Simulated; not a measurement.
GeH8Si2, SMILES `[SiH3][SiH2][GeH3]`. The species carries charge 0 and has multiplicity 1.

```tsv
atom	x (Å)	y (Å)	z (Å)
Si1	1.138	1.296	-0.952
Si2	0.347	0.136	0.916
Ge3	-1.375	-1.380	0.282
H4	2.216	2.250	-0.579
H5	0.023	2.056	-1.579
H6	1.675	0.333	-1.950
H7	-0.189	1.097	1.920
H8	1.461	-0.623	1.550
H9	-0.840	-2.391	-0.745
H10	-2.545	-0.615	-0.360
H11	-1.910	-2.157	1.497
```

Question: List the harmonic frequencies (cm⁻¹, unscaled) at PBE0-D4/def2-TZVP. (Estimate.)

Answer: the program gave: 77, 83, 97, 310, 335, 400, 410, 446, 538, 568, 693, 700, 803, 873, 883, 883, 920, 938, 941, 2142, 2150, 2151, 2203, 2213, 2214, 2225, 2227.

Question: Is this a minimum?

Answer: Yes, all 27 modes are real.

Question: Give the ideal-gas thermochemistry at 298.15 K and 1 bar (rigid rotor, harmonic oscillator; point group Cs, symmetry number 1).

Answer: Zero-point energy 170.0 kJ/mol; H(298) − E = 192.9 kJ/mol; entropy 366.2 J/(mol·K), of which translation 170.2, rotation 115.2, vibration 80.8; G(298) − E = 83.7 kJ/mol. Modes under 100 cm⁻¹ are hindered rotations or soft bends, so the harmonic entropy is rough.

Wall-clock times of runs on this molecule (11 atoms): PBE0-D4/def2-TZVP relaxation, 19 s; PBE0-D4/def2-TZVP vibrational analysis, 1.8 min. They ran on 4 threads of Arm Neoverse V2. The hosts were shared, and the program was a development build.
